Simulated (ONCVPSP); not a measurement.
**What one change does to a pseudopotential (Ra, ONCV)**

ONCVPSP 4.0.1 input, shortened (lines: element, Z, core and valence counts, functional; n l f; lmax; l rc ep ncon nbas qcut; lloc lpopt rc5 dvloc0; l nproj debl; icmod fcfact rcfact), LDA (Perdew-Zunger), scalar-relativistic:

```
  Ra 88.00   13    3        3      upf
    1    0    2.00
    2    0    2.00
    2    1    6.00
    3    0    2.00
    3    1    6.00
    3    2   10.00
    4    0    2.00
    4    1    6.00
    4    2   10.00
    4    3   14.00
    5    0    2.00
    5    1    6.00
    5    2   10.00
    6    0    2.00
    6    1    6.00
    7    0    2.00
    2
    0    2.25    0.00    3    7    4.40
    1    2.35    0.00    3    7    3.90
    2    2.50    0.06    4    9    3.80
    4    5    1.85    0.00
    0    2    2.80
    1    3    4.00
    2    2    3.30
    3    3.00    1.10
```

In the d channel the program set the typed energies aside and used 0.050, 3.350 Ha.

Change: local potential polynomial inside 1.85 bohr (lpopt 5, dvloc0 6 Ha).

Cutoffs: the cutoffs (Ha) at which the residual kinetic energy of the hardest occupied pseudo-wave falls to 1 and 0.1 mHa per electron; they do not see the model core or the augmentation charge, which bear on the density cutoff. Errors are all-electron minus pseudo energies relative to the spin-unpolarised reference configuration.

Q: Predict the effect on cutoff, ghosts and configuration errors.

A: The potential gets neither clearly harder nor softer (7.8 Ha and 20 Ha → 7.8 Ha and 20 Ha); the lowest positive-energy flag moves from s at 40.0 eV to none; of the 4 tests that both files solve, the error grows in 1 and shrinks in 0 by more than 15 % and 0.3 meV (median size 1.4 → 2.0 meV); the range in which the s phases agree widens (upper end 1.1 → 4.3); neither file shows a bound ghost.

```tsv
quantity	base	changed
cutoff, loose	7.8 Ha	7.8 Ha
cutoff, tight	20 Ha	20 Ha
bound ghosts	none	none
GHOST(+) flags under 300 eV	s at 40.0 eV, p at 247.7 eV	none
error for 6s2 6p6 7s1, meV [ΔE 5.65 eV]	-1.0	-1.0
error for 6s2 6p6 7s0, meV [ΔE 16.00 eV]	-3.2	-3.2
error for 6s2 6p6 7s1.5, meV [ΔE 2.26 eV]	-0.4	-0.4
error for 6s2 6p6 7s0 7p2, meV [ΔE 5.08 eV]	+1.8	-3.0
s: phases at 2.28 bohr within 0.05 rad from the reference energy up to (Ha; the scan ends near 5)	1.1	4.3
p: phases at 2.38 bohr within 0.05 rad from the reference energy up to (Ha; the scan ends near 5)	to the end of the scan	to the end of the scan
d: phases at 2.54 bohr within 0.05 rad from the reference energy up to (Ha; the scan ends near 5)	4.9	to the end of the scan
rms error of d²Exc/dni dnj with the model core, mHa	3.52	3.52
```

Base: The cutoffs count occupied waves only; projector 3 of the p channel, the hardest unoccupied one, needs 34 Ha at the loose tolerance. Changed file: The cutoffs count occupied waves only; projector 3 of the p channel, the hardest unoccupied one, needs 34 Ha at the loose tolerance.

Cost: of two timed runs behind this, the shorter took 5 s of wall time and the longer 5.1 s, on one thread (processor not recorded).
